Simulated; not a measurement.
**Counterpoise correction, worked out**

The pair of K⁺ (SMILES [K+], atom 1) and CS2 (SMILES S=C=S, atoms 2–4), both closed shells, in one local arrangement (a lower one may exist), relaxed at PBE0-D4/def2-TZVP:

```xyz
4
angstrom
K 0.4716 0.3307 -2.7732
S 1.0708 0.7781 1.2521
C -0.1567 -0.1099 0.9224
S -1.3858 -0.9989 0.5987
```

Computed with an electronic-structure code (basis: def2-TZVPPD); correlated methods freeze the cores. The outer core shell of Li, Na, Mg and K is correlated. The def2 sets are not built for correlating such inner shells, so the correlated values are less sure here.

CCSD(T) total energies in eV:

| system | geometry | basis functions | energy |
| --- | --- | --- | --- |
| pair | pair | all | -38985.25422 |
| K⁺ | as in the pair | all (partner as ghosts) | -16304.25850 |
| CS2 | as in the pair | all (partner as ghosts) | -22680.78447 |
| K⁺ | as in the pair | its own | -16304.24723 |
| CS2 | as in the pair | its own | -22680.77943 |
| K⁺ | free (PBE0-D4 minimum) | its own | -16304.24723 |
| CS2 | free (PBE0-D4 minimum) | its own | -22680.77651 |

Task: Work out the interaction energy with and without the counterpoise correction, the superposition error, and the binding energy from the relaxed fragments.

Result: Without correction: -38985.25422 − (-16304.24723) − (-22680.77943) = -0.22756 eV.
With correction (each fragment in the whole basis): -38985.25422 − (-16304.25850) − (-22680.78447) = -0.21125 eV = -4.87 kcal/mol.
The superposition error is the difference, 0.01631 eV, 7 % of the uncorrected value: each fragment borrows its partner's functions.
Deformation from the free shapes: 0.00000 eV for K⁺ and -0.00292 eV for CS2 (a small negative value is possible, since the free shapes are minima of another method).
Binding energy from relaxed fragments: -0.21125 + 0.00000 + (-0.00292) = -0.21417 eV = -4.94 kcal/mol (electronic, without zero-point energy; negative means bound). For comparison, the corrected interaction energy by CCSD(T) at an estimated basis limit (MP2 extrapolated from triple and quadruple zeta, plus CCSD(T) − MP2 in triple zeta) is -0.232 eV; triple zeta with the correction binds less.

No T1 diagnostic of these runs exceeds 0.020.

For scale, one of the runs: CCSD(T)/def2-TZVPPD, 175 basis functions, launched by `dft run in.yaml --threads 2 --pin off --events-out ev --progress --plain --max-ram 5222MiB`. The run took 34 s on 2 CPU threads of an Arm Neoverse V1 (shared host), with 1.5 GiB of host memory at its peak.
